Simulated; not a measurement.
The thallium ion Tl4+, configuration [Xe] 4f14 5d9.

Calculated with a radial shooting solver on a logarithmic mesh with Libxc functionals: Dirac Kohn-Sham, LDA (Slater exchange, Perdew-Wang correlation), spin-unpolarised, spherical densities, point nucleus; open shells fill j = l - 1/2 first.

Energy parts (eV):
| part | energy |
|---|---|
| total | -551679.32 |
| kinetic | 639372.74 |
| electron-nucleus | -1391011.66 |
| Hartree | 210009.42 |
| exchange-correlation | -10049.82 |

Orbitals (lengths in bohr, moments of r in powers of bohr):
orbital  occ.  eigenvalue (eV)   <1/r>
1s1/2       2        -85469.80   99.47
2s1/2       2        -15244.51   24.54
2p1/2       2        -14637.51   24.48
2p3/2       4        -12573.67   19.68
3s1/2       2        -3673.342   8.997
3p1/2       2        -3399.438   8.910
3p3/2       4        -2940.696   7.654
3d3/2       4        -2487.941   7.556
3d5/2       6        -2389.915   7.275
4s1/2       2        -855.1439   3.819
4p1/2       2        -737.2392   3.710
4p3/2       4        -625.4377   3.272
4d3/2       4        -432.8384   3.075
4d5/2       6        -411.9796   2.976
4f5/2       6        -163.0294   2.626
4f7/2       8        -158.4216   2.588
5s1/2       2        -176.9014   1.580
5p1/2       2        -137.0215   1.458
5p3/2       4        -116.3076   1.299
5d3/2       4         -61.1131   1.024
5d5/2       5         -58.6318  0.9890

The highest occupied level is 5d5/2 at -58.632 eV. For comparison, the ionisation energy in NIST's Atomic Spectra Database is 62.6 eV (measured). In exact Kohn-Sham theory the highest level is minus the ionisation energy, but local and semilocal functionals leave it too shallow, through self-interaction and a potential that decays too fast; potentials with the right tail come closer. Summed over all electrons, <r^2> = 33.99 bohr^2, which gives a Langevin (diamagnetic) susceptibility term of -26.9 x 10^-6 cm^3/mol. The density falls to 0.001 e/bohr^3 at r = 3.04 bohr.

Beside tabulated values, note that spin-unpolarised runs miss the spin-polarisation part of the exchange energy of open shells.

The calculation behind this took 0.24 s on one thread (processor not recorded).
